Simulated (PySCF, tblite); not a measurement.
Isomers of C2H12FPSi3. All values are computed: GFN2-xTB (tblite) harmonic vibrations without scaling, gas phase. Against measured fundamentals such values can be off by several per cent, at times by over 20. Modes of hydrogen on phosphorus and silicon can be 10 to 20 % off. One conformer each.

Electronic energies: PBE0/pcSseg-1 single points on the GFN2-xTB geometries (PySCF, gas phase).

| SMILES | electronic energy, lowest = 0 (kJ/mol) |
| --- | --- |
| FC[SiH2][SiH2]C[SiH2]P | 227.2 |
| CC[SiH2]P([SiH3])[SiH2]F | 0.0 |
| C[Si@@H](P)[C@H]([SiH3])[SiH2]F | 1.5 |
| F[Si@]([SiH3])(P)CC[SiH3] | 64.7 |
| C[C@@H](F)[SiH2][Si@@H]([SiH3])P | 233.6 |
| CC[Si@@H](F)[Si@@H]([SiH3])P | 47.6 |
| C[Si@@H](P)[C@@H]([SiH3])[SiH2]F | 2.0 |

Q: How do GFN2-xTB zero-point energies change the relative energies?

A: 
```tsv
SMILES	ZPE (kJ/mol)	of it from modes above 1550 cm⁻¹	electronic (kJ/mol)	with ZPE, lowest = 0 (kJ/mol)	lowest mode (cm⁻¹)	rings
CC[SiH2]P([SiH3])[SiH2]F	332.4	184.1	0.0	8.5	31	0
C[Si@@H](P)[C@H]([SiH3])[SiH2]F	322.4	180.9	1.5	0.0	25	0
C[Si@@H](P)[C@@H]([SiH3])[SiH2]F	322.1	180.6	2.0	0.2	31	0
CC[Si@@H](F)[Si@@H]([SiH3])P	331.3	183.6	47.6	55.0	31	0
F[Si@]([SiH3])(P)CC[SiH3]	324.0	179.5	64.7	64.7	40	0
FC[SiH2][SiH2]C[SiH2]P	320.3	177.4	227.2	223.6	5	0
C[C@@H](F)[SiH2][Si@@H]([SiH3])P	322.8	179.0	233.6	232.5	16	0
```

The zero-point energies span 12.1 kJ/mol, from `FC[SiH2][SiH2]C[SiH2]P` to `CC[SiH2]P([SiH3])[SiH2]F`. With it `C[Si@@H](P)[C@H]([SiH3])[SiH2]F` becomes the lowest.

Q: And how do the electronic energies of GFN2-xTB itself compare?

A: `CC[SiH2]P([SiH3])[SiH2]F` 0.0; `C[Si@@H](P)[C@H]([SiH3])[SiH2]F` 79.9; `C[Si@@H](P)[C@@H]([SiH3])[SiH2]F` 76.9; `CC[Si@@H](F)[Si@@H]([SiH3])P` 108.1; `F[Si@]([SiH3])(P)CC[SiH3]` 100.9; `FC[SiH2][SiH2]C[SiH2]P` 299.2; `C[C@@H](F)[SiH2][Si@@H]([SiH3])P` 282.2 kJ/mol, lowest = 0. Against the energies above, taken from the same isomer `CC[SiH2]P([SiH3])[SiH2]F`, the largest difference is 78.4 kJ/mol.

Q: What do entropy and thermal enthalpy add at 298.15 K and 1 bar (rigid rotor, harmonic oscillator, one conformer each)?

A: 
```csv
SMILES,point group,symmetry number,S (J/(mol K)),H − H(0) (kJ/mol),ZPE + H − H(0) − TS (kJ/mol)
CC[SiH2]P([SiH3])[SiH2]F,C1,1,502.5,38.70,221.3
C[Si@@H](P)[C@@H]([SiH3])[SiH2]F,C1,1,494.1,38.73,213.6
CC[Si@@H](F)[Si@@H]([SiH3])P,C1,1,510.2,39.76,218.9
F[Si@]([SiH3])(P)CC[SiH3],C1,1,509.0,39.53,211.7
```

Not tabulated: `C[Si@@H](P)[C@H]([SiH3])[SiH2]F` (lowest mode only 24 cm⁻¹); `FC[SiH2][SiH2]C[SiH2]P` (lowest mode only 5 cm⁻¹); `C[C@@H](F)[SiH2][Si@@H]([SiH3])P` (lowest mode only 16 cm⁻¹).

Wall times with 19 atoms in the input: PBE0/pcSseg-1 NMR shielding in PySCF (7 runs), 67 to 87 s each. They ran on one thread of Arm Neoverse N1. The times give a sense of scale. The hosts were shared, so the times are rough.
